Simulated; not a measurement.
Consider the formal exchange of groups at a B–C bond: `[SiH3]BCS[SiH3]` + `O=CSC=S` → `O=CSB[SiH3]` + `[SiH3]SCC=S`.

Program: an electronic-structure code. Geometries: PBE0-D4/def2-TZVP. ΔE: electronic, gas phase. CCSD(T)/CBS adds triple-zeta CCSD(T) − MP2 to the extrapolated MP2 energy (def2 sets, frozen cores). DFT in def2-TZVPP. B3LYP here is the variant with VWN-RPA as its local correlation; programs differ in this. Each species was taken in one conformer, which may not be the lowest.

`[SiH3]BCS[SiH3]`:

```xyz
14

Si   -0.444   -1.378   -2.329
B    -0.992   -1.313   -0.386
C    -0.483   -0.249    0.628
S     0.406    1.167   -0.089
Si    1.151    2.051    1.695
H    -1.137   -2.456   -3.085
H    -0.718   -0.078   -3.004
H     1.024   -1.632   -2.396
H    -1.698   -2.163    0.082
H    -1.292    0.090    1.284
H     0.195   -0.825    1.281
H     2.016    1.092    2.435
H     0.037    2.453    2.596
H     1.934    3.242    1.289
```

`O=CSC=S`:

Cartesian coordinates in Å:
```
O -1.734 0.019 -0.426
C -0.919 -0.810 -0.689
S 0.806 -0.768 -0.229
C 0.873 0.733 0.634
S 2.210 1.321 1.305
H -1.140 -1.727 -1.264
H -0.096 1.232 0.669
```

`O=CSB[SiH3]`:

```xyz
10

O     1.262    2.926   -0.884
C     0.776    1.897   -0.543
S    -0.714    1.824    0.467
B    -1.012    0.097    0.686
Si   -0.036   -1.539    0.039
H     1.174    0.901   -0.803
H    -1.988   -0.102    1.349
H    -0.999   -2.346   -0.761
H     0.353   -2.330    1.239
H     1.183   -1.328   -0.787
```

`[SiH3]SCC=S`:

Cartesian coordinates in Å:
```
Si -0.323 -0.658 1.677
S 1.358 0.191 0.657
C 0.826 0.043 -1.090
C -0.280 1.006 -1.305
S -1.827 0.600 -1.494
H -0.652 -1.983 1.096
H -1.523 0.214 1.650
H 0.169 -0.798 3.069
H 0.525 -0.980 -1.312
H 1.709 0.310 -1.675
H 0.018 2.056 -1.273
```

Question: Is it downhill or uphill in electronic energy at CCSD(T)/CBS, and by how much? (Best estimate.)

Answer: Computed: Downhill: ΔE = -86.8 kJ/mol.

Question: What do these levels give: PBE0-D4, r2SCAN, PBE0, B3LYP, HF/def2-TZVPP, SCS-MP2/def2-TZVPP? (An estimate is asked.)

Answer: the program gave: PBE0-D4 -81.6, r2SCAN -76.7, PBE0 -79.2, B3LYP -75.3, HF/def2-TZVPP -80.4, SCS-MP2/def2-TZVPP -85.9 kJ/mol.

Largest T1 diagnostic among the species: 0.019.

The D4 term adds −4.2 kJ/mol with B3LYP and −2.3 kJ/mol with PBE0; it sums over pairs of atoms, weighted by their polarisabilities, and B3LYP, whose exchange is more repulsive, gets the larger term. In def2-TZVPP, CCSD(T) changes the Hartree–Fock value by −7.7 kJ/mol (the triples alone add −1.3 kJ/mol) and MP2 changes it by −7.5 kJ/mol. From PBE to PBE0 (25 % exact exchange), in def2-TZVPP and without D4, ΔE moves by −3.4 kJ/mol.

Wall-clock times of runs on species here (7 to 14 atoms): PBE0-D4/def2-TZVPP single point (4 runs), 1.6 to 6 s each; PBE0-D4/def2-TZVP relaxation (4 runs), 16 s to 2.1 min each; CCSD(T)/def2-TZVPP single point (4 runs), 41 s to 17 min each; PBE0-D4/def2-TZVP vibrational analysis (2 runs), 2.1 to 4 min each. They ran on 2 to 4 threads of various AMD EPYC and Arm Neoverse processors (where recorded). Some hosts were shared, and the program was a development build.
